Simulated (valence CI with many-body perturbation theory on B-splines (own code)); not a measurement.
## Th59+: electric-dipole lines

Computed by relativistic CI+MBPT: three valence electrons over a frozen Dirac-Fock core [Ar] 3d10, a basis of 11 s, 11 p, 9 d, 7 f, 5 g, 2 h, 1 i functions for each j, with the one-electron correlation potential Σ1 (screened to all orders), the two-electron term Σ2, the three-electron term Σ3, Breit, model QED; selected single and double excitations, second order for the rest (own B-spline code, finite nucleus).

No measured spectrum was set against this ion. As an estimate, large intervals hold to a few tenths of a per cent, small ones and those within an open d or f shell to about a per cent.

Lines 151 to 200 of 281 in falling wavelength, among levels below 1146.9 eV, chosen from the strongest by gf and those to the six lowest levels. Wavelengths and rates use the calculated energies. Electric multipoles are in the length gauge, E1 and E2 with the static RPA response of the core. Weak lines are less certain than strong ones. Lines between different terms over intervals too small for the method are left out, as are lines whose strength nearly cancels. The highest levels of a list are the least certain.

Levels are named by their leading jj configuration (3d3/2^4 stands for four electrons in 3d with j = 3/2), which in mixed levels can hold well under half, so a name can repeat and another be missing. Letters in brackets count levels of one name in rising energy.

```csv
λ vac (nm),Upper,Lower,A (s⁻¹),S (a.u.) with core polarisation,S without
2.908,(4p1/2 4p3/2 4d3/2) J=5/2 [b],(4s 4p1/2 4d3/2) J=3/2 [b],2.29e+12,1.67e-01,1.75e-01
2.906,(4p3/2^3) J=3/2,(4s 4p3/2^2) J=1/2,1.33e+12,6.46e-02,6.79e-02
2.902,(4p1/2 4p3/2 4d3/2) J=3/2 [b],(4s 4p1/2 4d3/2) J=1/2,8.16e+11,3.93e-02,4.13e-02
2.897,(4p1/2 4p3/2 4d5/2) J=7/2 [b],(4s 4p1/2 4d5/2) J=5/2 [b],6.32e+11,6.07e-02,6.38e-02
2.897,(4p1/2 4p3/2^2) J=1/2,(4s 4p1/2 4p3/2) J=3/2 [b],2.68e+12,6.45e-02,6.78e-02
2.892,(4p1/2 4p3/2 4d3/2) J=7/2,(4s 4p1/2 4d3/2) J=5/2,2.42e+12,2.32e-01,2.43e-01
2.888,(4p1/2^2 4p3/2) J=3/2,(4s 4p1/2^2) J=1/2,1.33e+12,6.35e-02,6.67e-02
2.885,(4p1/2 4p3/2 4d3/2) J=1/2 [b],(4s 4p1/2 4d3/2) J=1/2,1.38e+12,3.27e-02,3.44e-02
2.884,(4p1/2 4p3/2 4d5/2) J=3/2 [a],(4s 4p1/2 4d5/2) J=5/2 [a],6.44e+11,3.05e-02,3.21e-02
2.883,(4p1/2 4p3/2 4d3/2) J=5/2 [a],(4s 4p1/2 4d3/2) J=3/2 [a],9.72e+11,6.90e-02,7.25e-02
2.883,(4s 4p1/2 4p3/2) J=3/2 [b],(4s^2 4p1/2) J=1/2,1.98e+12,9.38e-02,9.86e-02
2.877,(4p1/2 4p3/2 4d5/2) J=1/2,(4s 4p1/2 4d5/2) J=3/2,1.37e+12,3.21e-02,3.38e-02
2.874,(4p1/2 4p3/2^2) J=3/2,(4s 4p1/2 4p3/2) J=5/2,3.02e+11,1.41e-02,1.49e-02
2.873,(4p1/2 4p3/2 4d5/2) J=5/2 [a],(4s 4p1/2 4d5/2) J=5/2 [a],1.76e+11,1.24e-02,1.30e-02
2.869,(4s 4p3/2^2) J=1/2,(4s^2 4p3/2) J=3/2,2.51e+12,5.84e-02,6.15e-02
2.867,(4s 4p1/2 4p3/2) J=1/2,(4s^2 4p1/2) J=1/2,3.51e+12,8.17e-02,8.59e-02
2.866,(4s 4p3/2 4d3/2) J=5/2 [b],(4s^2 4d3/2) J=3/2,5.07e+12,3.53e-01,3.71e-01
2.865,(4p1/2 4p3/2 4d5/2) J=3/2 [b],(4s 4p1/2 4d5/2) J=5/2 [b],1.62e+12,7.50e-02,7.88e-02
2.863,(4p1/2 4p3/2 4d3/2) J=3/2 [a],(4s 4p1/2 4d3/2) J=3/2 [a],1.65e+12,7.66e-02,8.06e-02
2.863,(4s 4p3/2 4d3/2) J=1/2 [b],(4s^2 4d3/2) J=3/2,3.84e+12,8.90e-02,9.36e-02
2.863,(4p1/2 4p3/2^2) J=5/2,(4s 4p1/2 4p3/2) J=5/2,1.41e+12,9.83e-02,1.03e-01
2.860,(4p1/2 4p3/2 4d3/2) J=1/2 [a],(4s 4p1/2 4d3/2) J=3/2 [a],2.46e+12,5.67e-02,5.96e-02
2.851,(4s 4p3/2 4d5/2) J=3/2 [b],(4s^2 4d5/2) J=5/2,3.03e+12,1.39e-01,1.46e-01
2.845,(4p1/2 4p3/2 4d5/2) J=7/2 [b],(4s 4p1/2 4d5/2) J=7/2,8.29e+11,7.54e-02,7.92e-02
2.842,(4s 4p3/2^2) J=3/2,(4s^2 4p3/2) J=3/2,5.21e+12,2.36e-01,2.48e-01
2.823,(4s 4p3/2 4d5/2) J=5/2 [b],(4s^2 4d5/2) J=5/2,2.83e+12,1.89e-01,1.99e-01
2.799,(4p1/2 4p3/2^2) J=3/2,(4s 4p1/2 4p3/2) J=3/2 [a],2.16e+12,9.36e-02,9.84e-02
2.789,(4p1/2 4p3/2 4d5/2) J=5/2 [b],(4s 4p1/2 4d5/2) J=5/2 [a],1.08e+12,6.96e-02,7.32e-02
2.788,(4p1/2 4p3/2^2) J=5/2,(4s 4p1/2 4p3/2) J=3/2 [a],5.04e+09,3.23e-04,3.41e-04
2.777,(4p1/2 4p3/2 4d3/2) J=5/2 [b],(4s 4p1/2 4d3/2) J=5/2,1.83e+11,1.16e-02,1.22e-02
2.763,(4p3/2^3) J=3/2,(4s 4p3/2^2) J=5/2,1.17e+12,4.87e-02,5.13e-02
2.760,(4p1/2 4p3/2 4d5/2) J=3/2 [b],(4s 4p1/2 4d5/2) J=5/2 [a],2.30e+11,9.56e-03,1.00e-02
2.725,(4p1/2 4p3/2^2) J=1/2,(4s 4p1/2 4p3/2) J=3/2 [a],1.24e+11,2.48e-03,2.60e-03
2.712,(4p1/2 4p3/2 4d3/2) J=5/2 [b],(4s 4p1/2 4d3/2) J=3/2 [a],2.58e+11,1.53e-02,1.60e-02
2.630,(4s 4p1/2 4d3/2) J=3/2 [a],(4s 4p1/2^2) J=1/2,1.21e+11,4.35e-03,4.58e-03
2.614,(4s 4p3/2 4d3/2) J=3/2 [a],(4s 4p1/2 4p3/2) J=3/2 [b],1.01e+10,3.57e-04,3.76e-04
2.613,(4s 4p3/2 4d3/2) J=1/2 [a],(4s 4p1/2 4p3/2) J=3/2 [b],1.28e+11,2.26e-03,2.38e-03
2.612,(4s 4p3/2 4d3/2) J=5/2 [a],(4s 4p1/2 4p3/2) J=3/2 [b],9.53e+10,5.03e-03,5.29e-03
2.610,(4p1/2 4p3/2 4d3/2) J=3/2 [a],(4p1/2^2 4p3/2) J=3/2,2.61e+11,9.15e-03,9.63e-03
2.587,(4s 4d3/2^2) J=3/2,(4s 4p1/2 4d3/2) J=3/2 [b],2.61e+11,8.92e-03,9.39e-03
2.572,(4s 4d3/2^2) J=3/2,(4s 4p1/2 4d3/2) J=1/2,3.33e+12,1.12e-01,1.18e-01
2.543,(4s 4d3/2^2) J=5/2,(4s 4p1/2 4d3/2) J=3/2 [b],4.71e+12,2.29e-01,2.41e-01
2.532,(4s 4p3/2 4d3/2) J=3/2 [a],(4s 4p1/2 4p3/2) J=5/2,6.53e+11,2.09e-02,2.20e-02
2.529,(4s 4p3/2 4d3/2) J=5/2 [a],(4s 4p1/2 4p3/2) J=5/2,2.68e+12,1.28e-01,1.35e-01
2.515,(4s 4p3/2 4d3/2) J=3/2 [b],(4s 4p1/2 4p3/2) J=1/2,2.17e+12,6.82e-02,7.18e-02
2.503,(4p1/2^2 4d3/2) J=3/2,(4s^2 4p3/2) J=3/2,4.99e+08,1.54e-05,1.62e-05
2.502,(4s 4p3/2 4d3/2) J=3/2 [b],(4s 4p1/2 4p3/2) J=3/2 [b],2.35e+12,7.27e-02,7.66e-02
2.502,(4s 4p3/2 4d3/2) J=7/2,(4s 4p1/2 4p3/2) J=5/2,3.56e+12,2.21e-01,2.32e-01
2.499,(4s 4d3/2^2) J=1/2,(4s 4p1/2 4d3/2) J=3/2 [b],5.08e+12,7.82e-02,8.24e-02
2.493,(4p1/2 4p3/2 4d3/2) J=3/2 [b],(4p1/2^2 4p3/2) J=3/2,5.28e+12,1.61e-01,1.70e-01
```

Run time: the run behind this took 2.5 min on one thread of Intel Xeon Platinum 8259CL (Skylake/Cascade Lake). The host was shared with other jobs.
